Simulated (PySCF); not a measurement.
Correlation energy of Rf⁴⁺ (rutherfordium, charge +4)

Starting occupation: [Rn] 5f14. Computed with PySCF 2.14 in dyall-v2z with one added diffuse shell each of s, p, d, f type (27s24p17d13f, 275 functions), with X2C-1e with screened-nucleus spin-orbit coupling, Gaussian nucleus. Frozen: [Xe] 4f14 5d10; 22 electrons correlated; the 232 highest virtual spinors left out.

MP2 pair energies summed by pair of shells (mhartree):

```
       pair   energy  share (%)
5f5/2-5f7/2  -104.49       21.0
5f7/2-5f7/2   -65.63       13.2
6p3/2-6p3/2   -50.06       10.1
5f7/2-6p3/2   -48.26        9.7
5f5/2-6p3/2   -40.54        8.2
6p1/2-6p3/2   -38.90        7.8
5f5/2-5f5/2   -35.62        7.2
5f7/2-6p1/2   -27.28        5.5
5f7/2-6s1/2   -18.64        3.8
6p3/2-6s1/2   -16.79        3.4
5f5/2-6p1/2   -16.33        3.3
5f5/2-6s1/2   -14.10        2.8
6p1/2-6p1/2    -8.63        1.7
6p1/2-6s1/2    -7.29        1.5
6s1/2-6s1/2    -4.11        0.8
```

Total MP2 correlation energy: -496.66 mhartree.

The virtual space was cut to 108 spinors, which keep -489.01 of the -496.66 mhartree of MP2 correlation.

```
  level  correlation energy (mhartree)
   CCSD                        -453.35
    (T)                         -10.29
CCSD(T)                        -463.64
```

Diagnostics: T1 = 0.0047, largest double amplitude 0.031.

Cost of the coupled-cluster step: 3200 s of wall time on 8 threads of Intel(R) Xeon(R) Platinum 8259CL CPU @ 2.50GHz (shared host), for 22 occupied and 108 virtual spinors.

Iterations:

```
Init t2, MP2 energy = -0.489011049536296
CCSD nocc = 22, nmo = 130
Init t2, MP2 energy = -0.489011049536296
Init E_corr(GCCSD) = -0.489011049536296
cycle = 1  E_corr(GCCSD) = -0.438327598230733  dE = 0.0506834513  norm(t1,t2) = 0.0560798
cycle = 2  E_corr(GCCSD) = -0.455763143050833  dE = -0.0174355448  norm(t1,t2) = 0.0149472
cycle = 3  E_corr(GCCSD) = -0.453083871986199  dE = 0.00267927106  norm(t1,t2) = 0.00491074
cycle = 4  E_corr(GCCSD) = -0.453288083185919  dE = -0.0002042112  norm(t1,t2) = 0.000829331
cycle = 5  E_corr(GCCSD) = -0.453363469743212  dE = -7.53865573e-05  norm(t1,t2) = 0.000106515
cycle = 6  E_corr(GCCSD) = -0.453354446649752  dE = 9.02309346e-06  norm(t1,t2) = 2.21707e-05
cycle = 7  E_corr(GCCSD) = -0.453354245201885  dE = 2.01447867e-07  norm(t1,t2) = 2.28765e-06
cycle = 8  E_corr(GCCSD) = -0.453354415605752  dE = -1.70403867e-07  norm(t1,t2) = 3.59626e-07
cycle = 9  E_corr(GCCSD) = -0.453354393569102  dE = 2.20366504e-08  norm(t1,t2) = 6.65252e-08
cycle = 10  E_corr(GCCSD) = -0.453354393935348  dE = -3.662467e-10  norm(t1,t2) = 1.35931e-08
GCCSD converged
E(GCCSD) = -38662.36125565978  E_corr = -0.4533543939353483
```

This basis was not built for core-valence correlation, so the inner-shell part is incomplete.
